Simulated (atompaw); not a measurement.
**uranium: one change to a PAW (atompaw) potential, before and after**

```json
{
 "Element": "U (Z = 92)",
 "Generator": "atompaw 4.2.0.5",
 "Type": "PAW",
 "Functional": "PBE",
 "Relativity": "scalar-relativistic",
 "Frozen core": "[Xe] 4f14 5d10",
 "Valence charge": "14",
 "Reference configuration": "5f3 6s2 6p6 6d1 7s2 7p0",
 "Partial waves": "6s (bound); 7s (bound); 6p (bound); 7p (bound, empty); 6d (bound); 6d channel at 0.95 Ry; 5f (bound); 5f channel at 3.25 Ry",
 "Local potential": "vpsmatchnc scheme with l = 4 at 1 Ry, radius 2.50 bohr",
 "Core correction": "smooth core density matched at 1.35 bohr",
 "Augmentation charge": "sinc compensation charge, radius 2.20 bohr; PAW radius 2.60 bohr; waves and projectors: bloechl"
}
```

Change: local potential troulliermartins scheme with l = 4 at 1 Ry, radius 2.50 bohr.

Cutoffs: the cutoffs (Ry, on a coarse ladder) from which the occupation-weighted sum of valence levels, in a spherical-Bessel basis at the reference potential, stays within 10 and 1 mRy of its value at 400 Ry; they do not see the model core or the augmentation charge, which bear on the density cutoff.

Problem. What does the change do?

Solution. The potential gets softer (70 Ry and 80 Ry → 40 Ry and 45 Ry); the bound ghost in s disappears; the range in which the p phases agree widens (upper end 1.0 → 2.1); the range in which the d phases agree widens (upper end 0.2 → 3.9). A state that the projectors do not describe sees the local part alone, so a deeper or shallower local part can create or remove a ghost.

```csv
quantity,base,changed
"cutoff, loose",70 Ry,40 Ry
"cutoff, tight",80 Ry,45 Ry
loose cutoff by channel (10 mRy a level),"s 50 Ry, p 40 Ry, d 10 Ry, f 50 Ry","s 21 Ry, p 15 Ry, d 10 Ry, f 35 Ry"
bound ghosts,s,none
s: phases at 2.62 bohr within 0.05 rad from the reference energy up to (Ry; the scan ends near 5),0.8,0.6
p: phases at 2.62 bohr within 0.05 rad from the reference energy up to (Ry; the scan ends near 5),1.0,2.1
d: phases at 2.62 bohr within 0.05 rad from the reference energy up to (Ry; the scan ends near 5),0.2,3.9
f: phases at 2.62 bohr within 0.05 rad from the reference energy up to (Ry; the scan ends near 5),to the end of the scan,to the end of the scan
lowest overlap eigenvalue by channel,"s 0.07, p 0.24, d 0.01, f 1.00","s 0.36, p 0.52, d 0.01, f 1.00"
```

 A true bound ghost makes a file unfit for plane-wave use even where its test errors are small: the radial tests pick states by their node count and pass the ghost by. The cutoffs see the waves, projectors and local potential, not the compensation charge or the core.

Two timed runs behind this took 11 s of wall time each, on one thread (processor not recorded).
